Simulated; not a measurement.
Reactions of `F[C]1=C[CH2][AlH]1`.

Calculated with an electronic-structure code (gas phase, PBE0-D4/def2-TZVP geometries, no zero-point term in ΔE). CCSD(T)/CBS adds triple-zeta CCSD(T) − MP2 to the extrapolated MP2 energy (def2 sets, frozen cores). This one scheme is used for every species, atoms too. DFT in def2-TZVPP. Open shells (•) are unrestricted, without spin–orbit coupling. Spin–orbit coupling would lower the free atoms: a little for Al, C, F.

| reaction | r2SCAN-D4 (kJ/mol) | HF/CBS(def2) (kJ/mol) |
| --- | --- | --- |
| `F[C]1=C[CH2][AlH]1` → Al• + 3 C• + F• + 4 H• | 3514 | 2524 |
| `F[C]1=C[CH2][AlH]1` → `[CH3][Al]1[CH]=[C]1F` | 10 | 24 |
| `F[C]1=C[CH2][AlH]1` + CH₄ → `C[C]1=C[CH2][AlH]1` + H–F | -25 | -23 |
| `F[C]1=C[CH2][AlH]1` → `C=[C]1[AlH][CH]1F` | 132 | 160 |
| `F[C]1=C[CH2][AlH]1` → `C#[C][Al]([CH3])[F]` | -254 | -294 |

Q: Give the CCSD(T)/CBS values in the same order. (Estimate.)

A: The calculation gave: 3483, 19, -42, 141, -280 kJ/mol.

Largest T1 diagnostic: 0.018, for Al•.

Wall times of runs on species here: PBE0-D4/def2-TZVP vibrational analysis (6 runs), 1.2 s to 3.2 min each. They ran on 2 threads of various AMD EPYC and Arm Neoverse processors (where recorded). Some shared hosts; development build.
